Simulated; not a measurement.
Results of a calculation; reference values are marked as such.
Ionisation ladder of plutonium, from Pu22+ to Pu43+. Each ion is in the ground configuration listed by NIST, and IE = E(next ion) - E(this ion). Code: a radial shooting solver on a logarithmic mesh with Libxc functionals. Model: Dirac Kohn-Sham, exchange-only PBE, spin-unpolarised, spherical densities, finite nucleus; open shells fill j = l - 1/2 first; Fermi nuclear charge, rms radius 5.8948 fm.

\begin{tabular}{lrrrrrrr}
species & configuration & IE, Delta-SCF (eV) & -e(HOMO) (eV) & HOMO & IE, NIST (eV) & kind & error (eV) \\ \hline
Pu22+ & [Xe] 4f14 5d4 & 574.19 & 558.87 & 5d3/2 & 575 & theory & -0.8 \\
Pu23+ & [Xe] 4f14 5d3 & 605.09 & 589.58 & 5d3/2 & 605 & theory & +0.1 \\
Pu24+ & [Xe] 4f14 5d2 & 636.37 & 620.67 & 5d3/2 & 637 & theory & -0.6 \\
Pu25+ & [Xe] 4f14 5d1 & 668.01 & 652.13 & 5d3/2 & 668 & theory & 0.0 \\
Pu26+ & [Xe] 4f14 & 808.12 & 791.33 & 5p3/2 & 820 & theory & -11.9 \\
Pu27+ & [Kr] 4d10 4f14 5s2 5p5 & 841.90 & 824.97 & 5p3/2 & 850 & theory & -8.1 \\
Pu28+ & [Kr] 4d10 4f14 5s2 5p4 & 875.93 & 858.87 & 5p3/2 & 890 & theory & -14.1 \\
Pu29+ & [Kr] 4d10 4f14 5s2 5p3 & 910.23 & 893.04 & 5p3/2 & 930 & theory & -19.8 \\
Pu30+ & [Kr] 4d10 4f14 5s2 5p2 & 1029.1 & 1010.2 & 5p1/2 & 1030 & theory & -0.9 \\
Pu31+ & [Kr] 4d10 4f14 5s2 5p1 & 1066.9 & 1047.9 & 5p1/2 & 1070 & theory & -3.1 \\
Pu32+ & [Kr] 4d10 4f14 5s2 & 1176.3 & 1156.8 & 5s1/2 & 1180 & theory & -3.7 \\
Pu33+ & [Kr] 4d10 4f14 5s1 & 1215.5 & 1195.8 & 5s1/2 & 1220 & theory & -4.5 \\
Pu34+ & [Kr] 4d10 4f14 & 1432.0 & 1399.1 & 4f7/2 & 1340 & theory & +92.0 \\
Pu35+ & [Kr] 4d10 4f13 & 1498.5 & 1465.1 & 4f7/2 & 1420 & theory & +78.5 \\
Pu36+ & [Kr] 4d10 4f12 & 1566.0 & 1532.1 & 4f7/2 & 1500 & theory & +66.0 \\
Pu37+ & [Kr] 4d10 4f11 & 1634.6 & 1600.1 & 4f7/2 & 1580 & theory & +54.6 \\
Pu38+ & [Kr] 4d10 4f10 & 1704.3 & 1669.3 & 4f7/2 & 1660 & theory & +44.3 \\
Pu39+ & [Kr] 4d10 4f9 & 1775.0 & 1739.5 & 4f7/2 & 1740 & theory & +35.0 \\
Pu40+ & [Kr] 4d10 4f8 & 1846.8 & 1810.7 & 4f7/2 & 1820 & theory & +26.8 \\
Pu41+ & [Kr] 4d10 4f7 & 1919.6 & 1883.0 & 4f7/2 & 1890 & theory & +29.6 \\
Pu42+ & [Kr] 4d10 4f6 & 2010.5 & 1973.0 & 4f5/2 & 1990 & theory & +20.5 \\
Pu43+ & [Kr] 4d10 4f5 & 2086.1 & 2048.2 & 4f5/2 & 2070 & theory & +16.1 \\
\end{tabular}

Reference values: NIST Atomic Spectra Database (exp. = measured, semi-emp. = semi-empirical, theory = theoretical value adopted there). The ionisation energy per charge of the ion left behind rises most, in proportion, at Pu26+ ([Xe] 4f14), from 25.693 to 29.931 eV. Spin polarisation and multiplet splitting are left out, so open shells lie too high by an amount that depends on their filling.

Beside tabulated values, note that spin-unpolarised runs miss the spin-polarisation part of the exchange energy of open shells.

Timing: 23 timed runs behind this took 0.15 to 0.2 s of wall time each (median 0.16 s), on one thread (processor not recorded).
